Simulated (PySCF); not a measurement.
# How methods differ on the ionisation energy of Am⁵⁷⁺

Am⁵⁷⁺ [Kr] 4d2 (3F) → Am⁵⁸⁺ [Kr] 4d1 (2D), as a difference of total energies. Calculation: PySCF 2.14, in an even-tempered Gaussian basis (18 s from 8.6 bohr⁻², ratio 2.5; 14 p from 11 bohr⁻², ratio 2.5; 8 d from 11 bohr⁻², ratio 2.5; 4 f from 45 bohr⁻², ratio 2.7; 3 g from 68 bohr⁻², ratio 2.7); the spin-free X2C one-electron Hamiltonian (Gaussian nucleus). The calculations carry no spin-orbit coupling.

| method | ionisation energy (eV) |
| --- | --- |
| UHF | 3525.3 |
| revPBE | 3527.1 |
| M06-2X | 3527.2 |

Spin-orbit coupling is strong in these open shells (close to jj coupling). The scalar numbers leave it out and a first-order estimate fails, so it can dominate the gap to the real levels.

Breit and QED terms and the two-electron picture change are absent.

For comparison: 3563 ± 6 eV (theoretical estimate listed by NIST; NIST Atomic Spectra Database, ionization energies).
